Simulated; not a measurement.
`C[O][In]([OH])[F]` + HCl → `C[O][In]([F])[Cl]` + H₂O at 600 K and 1 bar (ligand exchange at the In–O bond).

Calculated with an electronic-structure code (gas phase, PBE0-D4/def2-TZVP geometries, no zero-point term in ΔE). CBS: MP2 limit from def2 TZ/QZ plus the TZ coupled-cluster correction, frozen cores. This one scheme is used for every species. Elements past krypton have def2 core potentials. For In outer-core shells are correlated without core-valence functions, which leaves a few kJ/mol of doubt a bond. One conformer a species, not always the lowest.

| species | CCSD(T)/CBS energy (Eh) | H − E (kJ/mol) | S (J/(mol·K)) |
| --- | --- | --- | --- |
| `C[O][In]([OH])[F]` | -480.45674 | 209.1 | 473.5 |
| HCl | -460.38127 | 35.4 | 207.2 |
| `C[O][In]([F])[Cl]` | -864.49222 | 173.7 | 472.9 |
| H₂O | -76.37941 | 76.8 | 212.8 |

H − E and S are ideal-gas, rigid-rotor, harmonic terms from PBE0-D4/def2-TZVP, for one conformer and one mirror image of each species. 1 Eh = 2625.50 kJ/mol, R = 8.31446 J/(mol·K).

Q: By hand: ΔE, ΔH, ΔS and ΔG.

A: ΔE = (-864.49222) + (-76.37941) − (-480.45674) − (-460.38127) = -0.03362 Eh = -88.3 kJ/mol. Δ(H − E) = 173.7 + 76.8 − 209.1 − 35.4 = 6.0, so ΔH = -82.3 kJ/mol. ΔS = 472.9 + 212.8 − 473.5 − 207.2 = 5.0 J/(mol·K). ΔG = -82.3 − 600 × (5.0)/1000 = -85.3 kJ/mol.

Q: By hand: the equilibrium constant, and the temperature at which ΔG would vanish if ΔH and ΔS stayed fixed.

A: log₁₀ K = −ΔG/(RT ln 10) = 7.4. ΔH and −TΔS have one sign here, so there is no such temperature. One of them is within its doubt of zero, so this could turn.

The number of gas molecules stays the same, so ΔS is small and ΔH decides. A doubt of 5 kJ/mol in ΔE shifts log₁₀ K by 0.4 here. Other conformers and mirror images would add mixing entropy, several J/(mol·K) or more a flexible species. Modes under 60 cm⁻¹, often nearly free rotors, make the harmonic entropy too high. These are equilibria of isolated gas molecules and say nothing of rates. Largest T1 diagnostic: 0.017 (customary marks: 0.02 for closed shells, 0.045 for open ones).

Wall-clock times of runs on species here (2 to 9 atoms): PBE0-D4/def2-TZVP relaxation (4 runs), 0.65 to 34 s each; PBE0-D4/def2-TZVP vibrational analysis (4 runs), 0.8 s to 2.3 min each. They ran on 2 to 4 threads of Arm Neoverse V1 (where recorded). Some hosts were shared with other jobs. The program was a development build.
